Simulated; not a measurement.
Reaction (redistribution): `NBOCF` + `[BH2][GeH2][SiH3]` → `[BH2][GeH2][BH]N` + `FCO[SiH3]`

Gas-phase electronic energies from the program, PBE0-D4/def2-TZVP geometries. CCSD(T)/CBS is the MP2 limit (def2-TZVPP, def2-QZVPP) plus CCSD(T) − MP2 in def2-TZVPP, frozen cores. Functionals use def2-TZVPP. For Ge outer-core shells are correlated without core-valence functions, which leaves a few kJ/mol of doubt a bond. Scalar relativity is left out up to krypton. One conformer a species, not always the lowest.

```
            species  PBE-D4 energy (Eh)
            `NBOCF`          -295.66304
`[BH2][GeH2][SiH3]`         -2395.00414
 `[BH2][GeH2][BH]N`         -2185.22391
        `FCO[SiH3]`          -505.41779
```

Problem. Work out ΔE.

Solution. ΔE = (-2185.22391) + (-505.41779) − (-295.66304) − (-2395.00414) = 0.02548 Eh = +16.0 kcal/mol. CCSD(T)/CBS gives +12.9 kcal/mol.

Largest T1 diagnostic among the species: 0.014.

Wall-clock times of runs on species here: PBE0-D4/def2-TZVP vibrational analysis (3 runs), 86 s to 3 min each. They ran on 2 to 4 threads of Arm Neoverse V1 or Intel Xeon Platinum 8259CL (where recorded). Some shared hosts; development build.
